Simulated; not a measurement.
Species: Au2+. Configuration: [Xe] 4f14 5d9 (the NIST ground configuration). All-electron calculation, Dirac Kohn-Sham, BP86, spin-unpolarised, spherical densities, point nucleus; open shells are shared between the two j in proportion to 2j + 1. Program: a radial shooting solver on a logarithmic mesh with Libxc functionals.

Spin-orbit splittings of the eigenvalues, e(l+1/2) - e(l-1/2), with zeta = 2 splitting/(2l+1) and mean radii in bohr:

| shell | occ. | splitting (eV) | zeta (eV) | <r> j=l-1/2 | <r> j=l+1/2 |
|---|---|---|---|---|---|
| 2p | 6 | 1837 | 1224 | 0.05797 | 0.06653 |
| 3p | 6 | 405.3 | 270.2 | 0.1736 | 0.1892 |
| 3d | 10 | 87.07 | 34.83 | 0.1648 | 0.1696 |
| 4p | 6 | 97.19 | 64.79 | 0.4094 | 0.4434 |
| 4d | 10 | 18.09 | 7.237 | 0.4519 | 0.4631 |
| 4f | 14 | 3.812 | 1.089 | 0.4951 | 0.5021 |
| 5p | 6 | 16.60 | 11.07 | 1.001 | 1.098 |
| 5d | 9 | 1.706 | 0.6825 | 1.466 | 1.519 |
| 6p | 0 | 1.657 | 1.105 | 2.880 | 3.149 |

The calculation behind this took 0.23 s of wall time on one thread (processor not recorded).
